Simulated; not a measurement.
Species: Cf. Configuration: [Hg] 5f11 6p5 7s2 (not the ground configuration).

All-electron calculation, non-relativistic Kohn-Sham, LDA (Slater exchange, Perdew-Wang correlation), spin-polarised, spherical densities, point nucleus; open shells are filled with parallel spins first (spin-orbit coupling, left out, can overturn this in heavy ions); relativity is left out, which matters for an element this heavy. Program: a radial shooting solver on a logarithmic mesh with Libxc functionals.

Energy parts (Ry):
| part | energy |
|---|---|
| total | -59621.7815 |
| kinetic | 59606.2838 |
| electron-nucleus | -141529.8325 |
| Hartree | 23247.0913 |
| exchange-correlation | -945.3241 |

Orbitals (lengths in bohr, moments of r in powers of bohr):
orbital  occ.  eigenvalue (Ry)       <r^4>      <r>   <1/r>
1s up       1        -8413.975   2.544e-07  0.01543   97.40
1s down     1        -8413.972   2.544e-07  0.01543   97.40
2s up       1        -1477.909  0.00003937  0.06442   23.16
2s down     1        -1477.903  0.00003937  0.06442   23.16
2p up       3        -1433.336  0.00002430  0.05427   23.22
2p down     3        -1433.331  0.00002430  0.05427   23.22
3s up       1        -379.7171    0.001242   0.1596   9.171
3s down     1        -379.6794    0.001242   0.1596   9.171
3p up       3        -357.5244    0.001069   0.1511   9.142
3p down     3        -357.4888    0.001069   0.1511   9.143
3d up       5        -315.9205   0.0006726   0.1305   9.103
3d down     5        -315.8927   0.0006726   0.1305   9.103
4s up       1        -98.39593     0.02296   0.3369   4.204
4s down     1        -98.37275     0.02295   0.3369   4.205
4p up       3        -87.91282     0.02327   0.3352   4.134
4p down     3        -87.88878     0.02325   0.3351   4.134
4d up       5        -68.26211     0.02334   0.3289   3.994
4d down     5        -68.23594     0.02331   0.3289   3.995
4f up       7        -40.81881     0.02170   0.3111   3.782
4f down     7        -40.78453     0.02166   0.3111   3.782
5s up       1        -21.15080      0.3813   0.6839   1.993
5s down     1        -21.02647      0.3801   0.6833   1.995
5p up       3        -16.92700      0.4536   0.7093   1.903
5p down     3        -16.79870      0.4520   0.7086   1.906
5d up       5         -9.45166      0.7126   0.7785   1.702
5d down     5         -9.31525      0.7102   0.7777   1.704
6s up       1         -2.78275       11.16    1.571  0.8191
6s down     1         -2.66014       11.58    1.582  0.8129
6p up       3         -1.65599       19.97    1.786  0.7155
6p down     2         -1.55038       21.37    1.810  0.7060
5f up       7         -0.80415       5.056    1.111   1.201
5f down     4         -0.66334       5.639    1.123   1.195
7s up       1         -0.25511       888.0    4.599  0.2686
7s down     1         -0.24443       965.7    4.699  0.2623
6d up       0         -0.20124       289.3    3.113  0.4196
6d down     0         -0.15967       420.1    3.376  0.3897
7p up       0         -0.10372        2811    6.051  0.2029
7p down     0         -0.09917        3039    6.175  0.1988

The highest occupied level is 7s down at -3.326 eV. Summed over all electrons, <r^2> = 105.1 bohr^2, which gives a Langevin (diamagnetic) susceptibility term of -83.2 x 10^-6 cm^3/mol. The density falls to 0.001 e/bohr^3 at r = 5.43 bohr.

The calculation behind this took 0.28 s of wall time on one thread (processor not recorded).
